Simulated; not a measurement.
A set of 12 reactions (substitution), with CCSD(T)/CBS values in kJ/mol:

```json
{"reaction": "`FC(F)(F)CI` + HI → `ICI` + `FC(F)F`", "ΔE": "25.9"}
{"reaction": "`C[CH2][GaH][CH3]` + `[OH][GeH3]` → `CC[O][GeH3]` + `[CH3][GaH2]`", "ΔE": "65.6"}
{"reaction": "`C[CH2][GaH][CH3]` + H₂S → `[CH3][GaH][CH2]S` + CH₄", "ΔE": "-17.7"}
{"reaction": "`CC(C)CN` + `[F][Ga]([F])[SeH]` → `C[Se][Ga]([F])[F]` + `CCCN`", "ΔE": "12.3"}
{"reaction": "`C[C@@H]1C[Si@@H]1F` + H–F → `F[C@H]1C[Si@@H]1F` + CH₄", "ΔE": "60.6"}
{"reaction": "`[CH3][Al-]1([OH])[O]C=CC=[O+]1` + `[CH3][Al]([CH3])[OH]` → `[CH3][Al-]1([CH3])[O]C=CC=[O+]1` + `[CH3][Al]([OH])[OH]`", "ΔE": "0.1"}
{"reaction": "`CBBO` + `B[NH][GeH3]` → `B[N](C)[GeH3]` + `BBO`", "ΔE": "73.2"}
{"reaction": "`CC(C)(C)I` + HCl → `CC(C)(C)Cl` + HI", "ΔE": "16.0"}
{"reaction": "`C#CC(C)(F)Cl` + HCl → `CC(F)(Cl)Cl` + `C#C`", "ΔE": "29.5"}
{"reaction": "`CC1=CC(C(F)(F)F)=[O+][Ti-]([OH])([Cl])([Cl])[O]1` + `[OH][Ti]([OH])([F])[Cl]` → `CC1=CC(C(F)(F)F)=[O+][Ti-]([OH])([F])([Cl])[O]1` + `[OH][Ti]([OH])([Cl])[Cl]`", "ΔE": "-8.9"}
{"reaction": "`[SiH3]/N=C\\S` + HCl → `[SiH3]/N=C/Cl` + H₂S", "ΔE": "12.5"}
{"reaction": "`CC#CC#CC` + `CNBN` → `CN(C)BN` + `C#CC#CC`", "ΔE": "46.4"}
```

Program: an electronic-structure code. Geometries: PBE0-D4/def2-TZVP. ΔE: electronic, gas phase. CCSD(T)/CBS is the MP2 limit (def2-TZVPP, def2-QZVPP) plus CCSD(T) − MP2 in def2-TZVPP, frozen cores. This one scheme is used for every species. Double bonds are as drawn, so ΔE can hold a change between cis and trans. DFT in def2-TZVPP. B3LYP here is the variant with VWN-RPA as its local correlation; programs differ in this. def2 core potentials past Kr. For Ga, Ge, I, Se, Ti outer-core shells are correlated without core-valence functions, which leaves a few kJ/mol of doubt a bond. Scalar relativity is left out up to krypton. One conformer a species, not always the lowest. Close contacts that the SMILES don't draw, and that count in the energies: S···Ga 2.67 Å in `[CH3][GaH][CH2]S`.

(1) Give the mean, mean absolute and largest difference (level minus CCSD(T)/CBS, kJ/mol) for: PBE0-D4, B3LYP-D4, ωB97X-V, ωB97M-V, PBE, r2SCAN, PBE0, B3LYP, MP2/def2-TZVPP, SCS-MP2/def2-TZVPP, MP2/def2-QZVPP, HF/CBS(def2), MP2/CBS(def2), CCSD/CBS(def2). (Estimate.)

The largest T1 diagnostic in the set is 0.024, for `[OH][Ti]([OH])([Cl])[Cl]` (customary mark 0.02).

CCSD(T)/CBS is a level of theory with its own doubt, and the functionals carry their triple-zeta basis error, so these figures describe this set and don't rank the functionals.

Results:

(1) Computed: 
```json
{"level": "PBE0-D4", "mean": "-0.4", "mean absolute": "4.4", "largest": "-9.9"}
{"level": "B3LYP-D4", "mean": "-2.9", "mean absolute": "4.4", "largest": "-18.8"}
{"level": "ωB97X-V", "mean": "-2.6", "mean absolute": "5.8", "largest": "-16.7"}
{"level": "ωB97M-V", "mean": "-1.8", "mean absolute": "5.2", "largest": "-14.5"}
{"level": "PBE", "mean": "-2.6", "mean absolute": "6.1", "largest": "-22.4"}
{"level": "r2SCAN", "mean": "-1.8", "mean absolute": "6.5", "largest": "-20.0"}
{"level": "PBE0", "mean": "-1.0", "mean absolute": "5.5", "largest": "-14.4"}
{"level": "B3LYP", "mean": "-3.7", "mean absolute": "7.5", "largest": "-27.0"}
{"level": "MP2/def2-TZVPP", "mean": "1.2", "mean absolute": "2.9", "largest": "8.1"}
{"level": "SCS-MP2/def2-TZVPP", "mean": "-1.0", "mean absolute": "2.4", "largest": "5.5"}
{"level": "MP2/def2-QZVPP", "mean": "1.4", "mean absolute": "3.5", "largest": "10.1"}
{"level": "HF/CBS(def2)", "mean": "-3.8", "mean absolute": "10.6", "largest": "-24.9"}
{"level": "MP2/CBS(def2)", "mean": "1.6", "mean absolute": "4.2", "largest": "11.4"}
{"level": "CCSD/CBS(def2)", "mean": "0.2", "mean absolute": "1.6", "largest": "4.6"}
```

Wall-clock times of runs on species here (2 to 19 atoms): PBE0-D4/def2-TZVPP single point (42 runs), 0.15 to 13 s each on 2 to 11 threads, plus one NVIDIA H100 GPU for 5 of the runs; wB97X-V/def2-TZVPP single point (42 runs), 0.4 to 18 s each on 2 to 11 threads, plus one NVIDIA H100 GPU for 5 of the runs; B97M-V/def2-TZVPP single point (40 runs), 0.45 to 21 s each on 2 to 11 threads, plus one NVIDIA H100 GPU for 5 of the runs; wB97M-V/def2-TZVPP single point (42 runs), 0.55 to 25 s each on 2 to 11 threads, plus one NVIDIA H100 GPU for 5 of the runs; PBE0-D4/def2-TZVP relaxation (42 runs), 0.6 s to 1.9 min each on 2 to 11 threads, plus one NVIDIA H100 GPU for 6 of the runs; PBE0-D4/def2-TZVP vibrational analysis (37 runs), 1.2 s to 4.7 min each on 2 to 4 threads, plus one NVIDIA H100 GPU for 3 of the runs. They ran on various AMD EPYC, Arm Neoverse and Intel Xeon processors (where recorded). Some hosts and some GPUs were shared, so the times are rough. The program was a development build.
